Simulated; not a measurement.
Stepwise reaction of `[CH3][Sc]([CH3])[Cl]` with hydrogen chloride, as a gas-phase model of exchange steps in deposition or etching. ΔE in kJ/mol.

Calculated with an electronic-structure code (gas phase, PBE0-D4/def2-TZVP geometries, no zero-point term in ΔE). CCSD(T)/CBS is the MP2 limit (def2-TZVPP, def2-QZVPP) plus CCSD(T) − MP2 in def2-TZVPP, frozen cores. This one scheme is used for every species. DFT in def2-TZVPP. B3LYP here is the variant with VWN-RPA as its local correlation; programs differ in this. For Sc outer-core shells are correlated without core-valence functions, which leaves a few kJ/mol of doubt a bond. Scalar relativity is left out up to krypton.

| step | reaction | PBE-D4 | B3LYP-D4 | ωB97M-V | CCSD(T)/CBS |
| --- | --- | --- | --- | --- | --- |
| 1 | `[CH3][Sc]([CH3])[Cl]` + HCl → `[CH3][Sc]([Cl])[Cl]` + CH₄ | -242.8 | -250.1 | -244.7 | -242.9 |
| 2 | `[CH3][Sc]([Cl])[Cl]` + HCl → `[Cl][Sc]([Cl])[Cl]` + CH₄ | -232.2 | -237.6 | -231.1 | -230.7 |

Problem. By hand: ΔE of the 2 steps together at CCSD(T)/CBS.

Solution. (-242.9) + (-230.7) = -473.6 kJ/mol, or -236.8 kJ/mol a step.

In ΔE each step is higher than the one before. All are downhill at CCSD(T)/CBS. PBE-D4 differs from CCSD(T)/CBS by -1.5 to 0.1 kJ/mol a step. Isolated molecules leave out the surface, adducts and barriers. Largest T1 diagnostic: 0.014.

Wall times of runs on species here (2 to 10 atoms): PBE-D4/def2-TZVPP single point (5 runs), 0.25 to 2.9 s each; PBE0-D4/def2-TZVP vibrational analysis (5 runs), 1.5 s to 2.1 min each. They ran on 2 to 4 threads of Arm Neoverse V2 (where recorded). Some hosts were shared, so the times are rough. The program was a development build.
